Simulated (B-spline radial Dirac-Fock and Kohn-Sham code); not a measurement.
X-ray emission lines of Lr³⁸⁺

System: Lr³⁸⁺, configuration 1s2 2s2 2p6 3s2 3p6 3d10 4s2 4p6 4d10 4f14 5s2 5p3.

Method: ΔSCF Dirac-Fock with Breit, self-energy and vacuum polarisation, finite nucleus, configuration average. Computed with a radial B-spline solver. A line energy is the difference of two single-hole energies; the list is a selection of electric-dipole transitions between resolved j subshells. Electron correlation is not included.

```
        line  energy (eV)  wavelength (Å)
 Kβ2' (K-N3)     151537.2        0.081818
  Kβ1 (K-M3)     147132.9        0.084267
  Kβ3 (K-M2)     145514.8        0.085204
  Kα1 (K-L3)     130612.1        0.094925
  Kα2 (K-L2)     123864.2         0.10010
 Lγ3 (L1-N3)      28660.7         0.43259
 Lγ1 (L2-N4)      28002.2         0.44277
 Lγ5 (L2-N1)      27001.5         0.45918
 Lβ3 (L1-M3)      24256.3         0.51114
 Lβ1 (L2-M4)      23953.8         0.51760
 Lβ4 (L1-M2)      22638.3         0.54767
 Lβ7 (L3-O1)      22046.8         0.56237
 Lβ2 (L3-N5)      21335.6         0.58111
Lβ15 (L3-N4)      21254.3         0.58334
  Lη (L2-M1)      21199.0         0.58486
 Lβ6 (L3-N1)      20253.6         0.61216
 Lα1 (L3-M5)      17506.8         0.70821
 Lα2 (L3-M4)      17205.9         0.72059
  Lℓ (L3-M1)      14451.2         0.85795
  Mγ (M3-N5)       4814.9          2.5750
  Mβ (M4-N6)       4558.8          2.7197
 Mα1 (M5-N7)       4280.8          2.8963
 Mα2 (M5-N6)       4258.0          2.9118
 Mζ1 (M5-N3)       3418.3          3.6270
```
